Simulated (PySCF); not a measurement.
Choosing a molecule for a target property.

Each SMILES stands for a single optimised conformer of the isolated species, non-relativistic unless stated; the electronic structure was computed with PySCF and density fitting.

The conformers computed, where there is a choice (atom-mapped SMILES and torsion angles):
- `[CH2:1]=[CH:2][P:3]([NH2:4])[C:5]([F:6])([F:7])[F:8]`: C1–C2–P3–N4 -26°, C2–P3–C5–F6 -59°, H–N4–P3–C2 170°, H–N4–P3–C2 -55°
- `[H]/[N:1]=[CH:2]\[CH:3]=[CH:4]/[CH:5]([F:6])[F:7]`: N1–C2–C3–C4 178°, C3–C4–C5–F6 -179°
- `[CH3:1][C:2]([CH3:3])([F:4])[CH2:5][F:6]`: C1–C2–C5–F6 -61°
- `[CH3:1][C@@H:2]([F:3])[C@@H:4]([CH3:5])[F:6]`: C1–C2–C4–C5 49°
- `[CH3:1][Si@@H:2]([F:3])[S:4][SiH2:5][F:6]`: C1–Si2–S4–Si5 -169°, Si2–S4–Si5–F6 -52°
- `[CH3:1][CH:2]([CH3:3])[CH:4]([F:5])[F:6]`: C1–C2–C4–F5 -56°
- `[CH3:1][CH2:2][C:3]([F:4])([F:5])[C:6]#[N:7]`: C1–C2–C3–F4 -63°

Question: Wanted: dipole moment below 1 D (CAM-B3LYP/def2-SVPD) and lowest triplet excitation (Tamm–Dancoff) above 5 eV (TDA CAM-B3LYP/def2-SVPD), at GFN2-xTB geometries. Which candidate meets both?
A. `CC(C)(F)CF`
B. `C[C@@H](F)[C@@H](C)F`
C. `[Si@H](F)(S[SiH2]F)C`
D. `C=CP(N)C(F)(F)F`
E. `[H]/N=C\C=C/C(F)F`

Answer: A. Computed values:
```
             species  dipole moment  lowest triplet excitation (Tamm–Dancoff)
          CC(C)(F)CF         0.55 D                                   8.61 eV
[Si@H](F)(S[SiH2]F)C         1.42 D                                   5.90 eV
     C=CP(N)C(F)(F)F         2.21 D                                   4.20 eV
   [H]/N=C\C=C/C(F)F         2.66 D                                   3.46 eV
C[C@@H](F)[C@@H](C)F         3.23 D                                   8.90 eV
```

Question: Wanted: smallest rotational constant between 1.5 GHz and 1.93 GHz (GFN2-xTB) and electronic spatial extent ⟨r²⟩ about the centre of nuclear charge above 590 bohr² (CAM-B3LYP/def2-SVPD), at GFN2-xTB geometries. Which candidate meets both?
A. `C[C@@H](F)[C@@H](C)F`
B. `CCC(F)(F)C#N`
C. `CC(C)(F)CF`
D. `FC(P(C=C)N)(F)F`
E. `C(C)(C(F)F)C`

Answer: B. Computed values:
| species | smallest rotational constant | electronic spatial extent ⟨r²⟩ about the centre of nuclear charge |
| --- | --- | --- |
| FC(P(C=C)N)(F)F | 1.166 GHz | 1060 bohr² |
| CCC(F)(F)C#N | 1.898 GHz | 702 bohr² |
| C[C@@H](F)[C@@H](C)F | 1.954 GHz | 629 bohr² |
| C(C)(C(F)F)C | 2.391 GHz | 595 bohr² |
| CC(C)(F)CF | 2.596 GHz | 583 bohr² |

Question: Wanted: HOMO–LUMO gap above 11 eV (CAM-B3LYP/def2-SVPD) and HOMO energy below -11 eV (CAM-B3LYP/def2-SVPD), at GFN2-xTB geometries. Which candidate meets both?
A. `CC(F)(CF)C`
B. `C[Si@@H](F)S[SiH2]F`
C. `C(/C(F)F)=C/C=N\[H]`
D. `C(C)C(F)(F)C#N`
E. `C=CP(N)C(F)(F)F`

Answer: D. Computed values:
```
            species  HOMO–LUMO gap  HOMO energy
C(/C(F)F)=C/C=N\[H]        8.47 eV     -9.42 eV
    C=CP(N)C(F)(F)F        9.17 eV     -8.65 eV
C[Si@@H](F)S[SiH2]F        9.63 eV     -9.19 eV
         CC(F)(CF)C       11.97 eV    -10.68 eV
     C(C)C(F)(F)C#N       12.48 eV    -11.87 eV
```

Cost: 7 timed runs behind this (TDDFT CAM-B3LYP/def2-SVPD; inputs of 12 to 14 atoms) took 24 s to 2 min of wall time each (median 32 s), on one thread of Arm Neoverse V1 or Intel Xeon at 2.5 GHz (where recorded). Some hosts were shared with other jobs, which can slow a run.
